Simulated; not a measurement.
Reactions of ClH6NOSi2, SMILES `N[Si](O)([SiH3])Cl`.

Computed with an electronic-structure code on PBE0-D4/def2-TZVP structures; ΔE is electronic, products minus reactants. CCSD(T)/CBS adds triple-zeta CCSD(T) − MP2 to the extrapolated MP2 energy (def2 sets, frozen cores). This one scheme is used for every species. One conformer a species, not always the lowest.

Q: Order these by ΔE at CCSD(T)/CBS, lowest first. (Best estimate.)
A. `N[Si](O)([SiH3])Cl` + `COCS` → `COCS[SiH3]` + `N[SiH](O)Cl`
B. `N[Si](O)([SiH3])Cl` + NH₃ → `N[Si](N)(O)[SiH3]` + HCl
C. `N[Si](O)([SiH3])Cl` + CH₃OH → `CO[Si](N)(O)[SiH3]` + HCl
D. `N[Si](O)([SiH3])Cl` + HCl → `N[Si](O)(Cl)Cl` + SiH₄
E. `N[Si](O)([SiH3])Cl` + H–F → `N[Si](O)(F)Cl` + SiH₄
F. `N[Si](O)([SiH3])Cl` + H₂ → `N[SiH](O)[SiH3]` + HCl
G. `N[Si](O)([SiH3])Cl` + ethylene → `C=C[Si](N)(O)[SiH3]` + HCl

A: E (-1.70 eV), D (-1.16 eV), A (-0.70 eV), C (-0.06 eV), B (+0.44 eV), F (+0.98 eV), G (+1.07 eV).

Largest T1 diagnostic: 0.012, for `CO[Si](N)(O)[SiH3]`.

Wall-clock times of runs on species here: PBE0-D4/def2-TZVP relaxation (17 runs), 0.15 to 68 s each. They ran on 2 to 4 threads of various AMD EPYC, Arm Neoverse and Intel Xeon processors (where recorded), plus one NVIDIA H100 GPU for 4 of the runs. Some shared hosts and GPUs; development build.
